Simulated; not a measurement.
Consider the cleavage of the B–Si bond: `CB[SiH](F)F` + `[SiH3]N[SiH3]` → `CBN([SiH3])[SiH3]` + `F[SiH2]F`.

Isolated molecules relaxed with PBE0-D4/def2-TZVP; ΔE leaves out vibrations. CBS: MP2 limit from def2 TZ/QZ plus the TZ coupled-cluster correction, frozen cores. This one scheme is used for every species. Functionals use def2-TZVPP. One conformer a species, not always the lowest.

`CB[SiH](F)F`:

```xyz
10

C     0.417   -0.722   -1.335
B    -0.631   -0.220   -0.317
Si   -0.138    0.652    1.437
F     1.445    0.674    1.651
F    -0.608    2.179    1.419
H     0.545    0.163   -1.987
H     1.408   -0.944   -0.938
H     0.076   -1.521   -1.997
H    -1.798   -0.287   -0.587
H    -0.717    0.026    2.653
```

`[SiH3]N[SiH3]`:

```xyz
10

Si   -0.706   -0.872    1.085
N    -0.097    0.544    0.309
Si    0.746    0.681   -1.190
H    -0.168   -2.045    0.354
H    -2.195   -0.935    1.072
H    -0.277   -0.924    2.510
H    -0.312    1.418    0.769
H     1.097   -0.692   -1.629
H     1.985    1.492   -1.031
H    -0.073    1.334   -2.249
```

`CBN([SiH3])[SiH3]`:

Z-matrix (Å, degrees):
```
C
B 1 1.563
H 1 1.096 2 109.2
H 1 1.090 2 116.3 3 122.9
H 1 1.096 2 109.1 3 -114.2
N 2 1.420 1 126.9 3 -122.4
H 2 1.211 1 117.7 3 57.7
Si 6 1.748 2 127.9 1 0.8
Si 6 1.755 2 114.1 1 -179.2
H 8 1.481 6 110.9 2 4.2
H 8 1.486 6 109.9 2 -116.7
H 8 1.486 6 109.3 2 124.7
H 9 1.484 6 111.0 2 -62.9
H 9 1.483 6 110.9 2 59.0
H 9 1.489 6 107.3 2 178.0
```

`F[SiH2]F`:

Z-matrix (Å, degrees):
```
Si
F 1 1.586
F 1 1.586 2 108.0
H 1 1.474 2 108.5 3 117.4
H 1 1.474 2 108.5 3 -117.4
```

(1) Is it downhill or uphill in electronic energy at CCSD(T)/CBS, and by how much? (An estimate is asked.)

(2) What do these levels give: r2SCAN-D4, PBE, HF/def2-TZVPP, MP2/def2-TZVPP, MP2/CBS(def2), CCSD/CBS(def2)? (An estimate is asked.)

Largest T1 diagnostic among the species: 0.012.

Results:

(1) The calculation gave: Downhill: ΔE = -35.1 kcal/mol.

(2) Computed: r2SCAN-D4 -34.0, PBE -31.5, HF/def2-TZVPP -32.8, MP2/def2-TZVPP -37.6, MP2/CBS(def2) -37.0, CCSD/CBS(def2) -34.3 kcal/mol.

The D4 term adds −1.8 kcal/mol with B3LYP and −1.0 kcal/mol with PBE0; it sums over pairs of atoms, weighted by their polarisabilities, and B3LYP, whose exchange is more repulsive, gets the larger term. In def2-TZVPP, CCSD(T) changes the Hartree–Fock value by −2.9 kcal/mol (the triples alone add −0.8 kcal/mol) and MP2 changes it by −4.8 kcal/mol.

B3LYP here is the variant with VWN-RPA as its local correlation; programs differ in this.

Wall times of runs on species here (5 to 15 atoms): PBE0-D4/def2-TZVPP single point (4 runs), 0.6 to 9.5 s each on 2 to 4 threads, plus one NVIDIA H100 GPU for one of the runs; r2SCAN-D4/def2-TZVPP single point (4 runs), 1.1 to 9 s each on 2 to 4 threads, plus one NVIDIA H100 GPU for one of the runs; CCSD(T)/def2-TZVPP single point (4 runs), 1.7 s to 1.8 min each on 2 to 4 threads, plus one NVIDIA H100 GPU for 2 of the runs; PBE0-D4/def2-TZVP relaxation (4 runs), 2.6 to 63 s each on 2 to 4 threads, plus one NVIDIA H100 GPU for one of the runs; PBE0-D4/def2-TZVP vibrational analysis (3 runs), 4.1 s to 3.5 min each on 2 to 4 threads, plus one NVIDIA H100 GPU for one of the runs. They ran on various AMD EPYC and Arm Neoverse processors (where recorded). Some hosts and some GPUs were shared, and the program was a development build.
